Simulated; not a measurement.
Reactions of `C=[C](F)[SnH2][CH3]`.

Computed with an electronic-structure code on PBE0-D4/def2-TZVP structures; ΔE is electronic, products minus reactants. CCSD(T)/CBS is the MP2 limit (def2-TZVPP, def2-QZVPP) plus CCSD(T) − MP2 in def2-TZVPP, frozen cores. This one scheme is used for every species. Double bonds are as drawn, so ΔE can hold a change between cis and trans. Elements past krypton have def2 core potentials. For I, Sn outer-core shells are correlated without core-valence functions, which leaves a few kJ/mol of doubt a bond. One conformer a species, not always the lowest.

(1) Order these by ΔE at CCSD(T)/CBS, lowest first. (An estimate is asked.)
A. `C=[C](F)[SnH2][CH3]` + HI → `C=C(F)I` + `[CH3][SnH3]`
B. `C=[C](F)[SnH2][CH3]` + H–F → `[CH3][SnH2][F]` + `C=CF`
C. `C=[C](F)[SnH2][CH3]` + `C/C=C\F` → `[CH3][SnH2]/[CH]=C\F` + `C=C(C)F`
D. `C=[C](F)[SnH2][CH3]` + ethanol → `CC[O][SnH2][CH3]` + `C=CF`
E. `C=[C](F)[SnH2][CH3]` + `C[SiH3]` → `[CH3][SnH2][CH2][SiH3]` + `C=CF`
F. `C=[C](F)[SnH2][CH3]` + `C=CC(F)(F)F` → `C=[CH][SnH2][CH3]` + `C=C(F)C(F)(F)F`

Largest T1 diagnostic: 0.013, for `C=[C](F)[SnH2][CH3]`.

## Answers

(1) B (-0.81 eV), D (-0.45 eV), C (-0.30 eV), E (-0.12 eV), F (+0.15 eV), A (+0.40 eV).

Wall times of runs on species here (2 to 12 atoms): CCSD(T)/def2-QZVPP single point (2 runs), 0.75 to 2.6 s each on 2 threads; PBE0-D4/def2-TZVP vibrational analysis (12 runs), 1.2 s to 1.9 min each on 2 to 4 threads. They ran on various Arm Neoverse and Intel Xeon processors (where recorded). Some hosts were shared, and the program was a development build.
